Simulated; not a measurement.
A run on C2H6OS2W, SMILES `C[O][W]([CH3])(=[S])=[S]` with other settings.

```yaml
crystal:
  periodic: [false, false, false]
  atoms:
    - {symbol: C, position_ang: [-0.419090, -0.637751, 2.283161]}
    - {symbol: O, position_ang: [0.465571, -0.124257, 0.855380]}
    - {symbol: W, position_ang: [0.567236, 0.643018, -0.670179]}
    - {symbol: C, position_ang: [-0.345329, -0.357611, -2.164746]}
    - {symbol: S, position_ang: [2.420328, 1.131453, -1.040655]}
    - {symbol: S, position_ang: [-0.776157, 2.516719, -0.357783]}
    - {symbol: H, position_ang: [-0.820005, 0.489561, 2.208932]}
    - {symbol: H, position_ang: [-0.635852, -1.412122, 2.530290]}
    - {symbol: H, position_ang: [0.662389, -0.064789, 3.038955]}
    - {symbol: H, position_ang: [-0.392713, 0.141139, -3.070834]}
    - {symbol: H, position_ang: [-1.668310, -0.564699, -1.696260]}
    - {symbol: H, position_ang: [0.249356, -1.234612, -2.332547]}
basis:
  gaussian: {orbitals: def2-mTZVPP}
hamiltonian: {xc: {name: PBEsol}}
scf: {lower_state_search: off}
output: {forces: true}
```

```sh
$ dft run in.yaml --threads 8 --pin off --events-out ev --progress --plain --max-ram 20889MiB
```

It prints (some lines left out):

```
Functional definition: PBEsol
1705 factors; their error is unknown
mean field evaluation 1: about -27631.9260 eV, gradient 8.2e1 eV
mean field evaluation 2: about -27561.4553 eV, gradient 1.8e2 eV
mean field evaluation 4: about -27641.9684 eV, gradient 4.0e1 eV
mean field evaluation 8: about -27646.5418 eV, gradient 5.3e0 eV
mean field evaluation 16: about -27646.5899 eV, gradient 2.0e-2 eV
mean field -27646.58989381 eV, -1015.9934390659 hartree, gradient 3.3e-6 eV, S^2 0.000000; 0 other end points of the search recorded, 0 dependent functions left out
reference -27646.58993644 eV, -1015.9934406325 hartree; 36, 36 occupied and 146, 146 virtual orbitals, 1705 factors
Total energy: -27646.58993644 eV, -1015.9934406325 hartree
Atom 0 at    -0.419090    -0.637751     2.283161 Å, force    10.174598    25.647163    -4.765877 eV/Å
Atom 1 at     0.465571    -0.124257     0.855380 Å, force    -1.065274    -5.540884     6.153489 eV/Å
Atom 2 at     0.567236     0.643018    -0.670179 Å, force   -10.317936     4.353206    -0.289908 eV/Å
Atom 3 at    -0.345329    -0.357611    -2.164746 Å, force    -3.782956    -1.545489     2.344550 eV/Å
Atom 4 at     2.420328     1.131453    -1.040655 Å, force     8.664681     2.098210    -2.091807 eV/Å
Atom 5 at    -0.776157     2.516719    -0.357783 Å, force     1.678612    -2.003699    -0.539978 eV/Å
Atom 6 at    -0.820005     0.489561     2.208932 Å, force    -0.925137    -3.099421     0.443197 eV/Å
Atom 7 at    -0.635852    -1.412122     2.530290 Å, force    -5.017004   -17.585865     4.341245 eV/Å
Atom 8 at     0.662389    -0.064789     3.038955 Å, force    -3.036592    -2.535695    -1.700696 eV/Å
Atom 9 at    -0.392713     0.141139    -3.070834 Å, force    -0.450747     1.349270    -2.229612 eV/Å
Atom 10 at    -1.668310    -0.564699    -1.696260 Å, force     4.066142     0.362236    -1.483412 eV/Å
Atom 11 at     0.249356    -1.234612    -2.332547 Å, force     0.011614    -1.499034    -0.181190 eV/Å
Dipole moment:    -0.203558    -0.945116     0.594233 e Å
Checks for a lower state left out: stability, starts, cluster_reference, orbital_swaps, neighbouring_geometries, increment
```

Hardware: 8 threads of an AMD EPYC on a shared host. Wall time 3.5 s, peak host memory 0.27 GiB.
